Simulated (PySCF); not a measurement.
Computed magnetic data of one metal complex (SC-NEVPT2 in the d shell, PySCF, with spin-orbit coupling):

```
T / K  χT / cm³ K mol⁻¹  μeff / μB
    2             0.506       2.01
    5             0.507       2.01
   10             0.507       2.01
   20             0.508       2.02
   30             0.509       2.02
   50             0.511       2.02
   75             0.514       2.03
  100             0.517       2.03
  150             0.522       2.04
  200             0.528       2.05
  250             0.533       2.06
  300             0.538       2.08
```

Powder magnetisation at 2 K: 0.22 μB at 0.5 T, 0.43 μB at 1 T, 0.76 μB at 2 T, 0.95 μB at 3 T, 1.11 μB at 5 T, 1.15 μB at 7 T.

Problem. Which of these complexes, all computed at model or optimised geometries, gave the data?
A. TiCl3 (d1, trigonal planar)
B. [Cu(NCO)4]2- (d9, tetrahedral)
C. [MnO4]2- (d1, tetrahedral)
D. [TiCl5]2- (d1, square pyramidal)

Solution. B. [Cu(NCO)4]2- (d9, tetrahedral) has NEVPT2: 2S+1 = 2, 2.08 μB at 300 K, 2.01 μB at 10 K, 1.15 μB at 7 T. The others: [MnO4]2- (d1, tetrahedral) has NEVPT2: 2S+1 = 2, 1.72 μB at 300 K, 1.71 μB at 10 K, 0.97 μB at 7 T; [TiCl5]2- (d1, square pyramidal) has NEVPT2: 2S+1 = 2, 1.89 μB at 300 K, 0.44 μB at 10 K, 0.04 μB at 7 T; TiCl3 (d1, trigonal planar) has NEVPT2: 2S+1 = 2, 1.78 μB at 300 K, 1.65 μB at 10 K, 0.93 μB at 7 T.

The d shell alone is too small an active space for [MnO4]2- (an active orbital has only 0.52 squared overlap with the free ion's shell): its levels, fitted parameters, g values and moments show what this model gives and aren't sound predictions.

Time and hardware: 4 timed runs behind this (inputs of 4 to 13 atoms) took 4.3 to 55 s of wall time each, on one thread of Arm Neoverse V1 or Intel Xeon Platinum 8488C. The hosts were shared with other jobs.
